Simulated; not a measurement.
Reactions of FH₅O₃SSi₂, SMILES `O[SiH](O)S[SiH](O)F`.

Gas-phase electronic energies from the program, PBE0-D4/def2-TZVP geometries. CCSD(T)/CBS adds triple-zeta CCSD(T) − MP2 to the extrapolated MP2 energy (def2 sets, frozen cores). This one scheme is used for every species. Functionals use def2-TZVPP. Each species was taken in one conformer, which may not be the lowest.

| reaction | CCSD(T)/CBS(def2) (kJ/mol) |
| --- | --- |
| `O[SiH](O)S[SiH](O)F` + `C[SiH](N)S` → `C[SiH](F)S[SiH](O)O` + `N[SiH](O)S` | ? |
| `O[SiH](O)S[SiH](O)F` → `O[SiH](O)S` + `O[Si]F` | 220 |
| `O[SiH](O)S[SiH](O)F` + H₂ → `O[SiH2]F` + `O[SiH](O)S` | 65 |
| `O[SiH](O)S[SiH](O)F` + `S[SiH2]Cl` → `O[SiH](F)S[SiH2]Cl` + `O[SiH](O)S` | 10 |
| `O[SiH](O)S[SiH](O)F` → `O[SiH](F)S` + `O[Si]O` | 213 |

Question: Fill in the missing values. (Best estimate.)

Answer: Computed: `O[SiH](O)S[SiH](O)F` + `C[SiH](N)S` → `C[SiH](F)S[SiH](O)O` + `N[SiH](O)S`: -1.1 kJ/mol.

Largest T1 diagnostic: 0.015, for `O[Si]O`.

Wall times of runs on species here: PBE0-D4/def2-TZVP vibrational analysis (8 runs), 0.15 s to 2.4 min each. They ran on 2 threads of Arm Neoverse V1 or Arm Neoverse V2 (where recorded). Some shared hosts; development build.
